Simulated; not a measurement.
Consider the formal exchange of groups at the Si–C bond: `O=C[SiH]([SiH3])S` + `CS[SiH2]O` → `O[SiH2][SiH]([SiH3])S` + `CSC=O`.

Isolated molecules relaxed with PBE0-D4/def2-TZVP; ΔE leaves out vibrations. CCSD(T)/CBS is the MP2 limit (def2-TZVPP, def2-QZVPP) plus CCSD(T) − MP2 in def2-TZVPP, frozen cores. One conformer a species, not always the lowest.

```
                species  MP2/def2-TZVPP energy (Eh)
    `O=C[SiH]([SiH3])S`                 -1092.51472
            `CS[SiH2]O`                  -803.55927
`O[SiH2][SiH]([SiH3])S`                 -1344.79519
                `CSC=O`                  -551.26657
```

Question: Work out ΔE.

Answer: ΔE = (-1344.79519) + (-551.26657) − (-1092.51472) − (-803.55927) = 0.01223 Eh = +32.1 kJ/mol. CCSD(T)/CBS gives +32.5 kJ/mol.

Largest T1 diagnostic among the species: 0.016.

From PBE to PBE0 (25 % exact exchange), in def2-TZVPP and without D4, ΔE moves by +5.4 kJ/mol. In def2-TZVPP, CCSD(T) changes the Hartree–Fock value by −8.8 kJ/mol (the triples alone add −2.8 kJ/mol) and MP2 changes it by −7.0 kJ/mol.

Wall-clock times of runs on species here (8 to 13 atoms): PBE0-D4/def2-TZVPP single point (4 runs), 2.3 to 6 s each; CCSD(T)/def2-TZVPP single point (4 runs), 55 s to 16 min each. They ran on 2 to 4 threads of Arm Neoverse V1 or Intel Xeon Platinum 8488C. The hosts were shared, and the program was a development build.
